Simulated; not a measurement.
The tantalum ion Ta69+, configuration [He] 2s1 2p1 (not the ground configuration).

Calculated with a radial shooting solver on a logarithmic mesh with Libxc functionals: scalar-relativistic Kohn-Sham, AM05, spin-unpolarised, spherical densities, finite nucleus; Fermi nuclear charge, rms radius 5.3507 fm.

Energy parts (hartree):
part                       energy
total                  -7061.3094
kinetic                 8211.8032
electron-nucleus      -15410.2875
Hartree                  198.2372
exchange-correlation     -61.0624

Orbitals (lengths in bohr, moments of r in powers of bohr; r(max) is where P^2 peaks; r(90%) holds 90 % of the orbital's charge):
| orbital | occ. | eigenvalue (hartree) | <1/r> | r(90%) | r(max) | <r^2> |
|---|---|---|---|---|---|---|
| 1s | 2 | -2778.644 | 85.59 | 0.0338 | 0.01167 | 0.0004751 |
| 2s | 1 | -685.2086 | 20.93 | 0.117 | 0.06510 | 0.006750 |
| 2p | 1 | -639.3522 | 19.01 | 0.108 | 0.05272 | 0.005407 |
| 3s | 0 | -293.7529 | 8.862 | 0.255 | 0.1691 | 0.03540 |
| 3p | 0 | -280.2083 | 8.304 | 0.252 | 0.1626 | 0.03353 |
| 3d | 0 | -271.5960 | 7.968 | 0.222 | 0.1255 | 0.02481 |

The highest occupied level is 2p at -17397.7 eV. Summed over all electrons, <r^2> = 0.01311 bohr^2, which gives a Langevin (diamagnetic) susceptibility term of -0.0104 x 10^-6 cm^3/mol.

Time and hardware: the calculation behind this needed 0.04 s of wall time on one thread of Arm Neoverse V2. The host was shared with other jobs, which can slow a run.
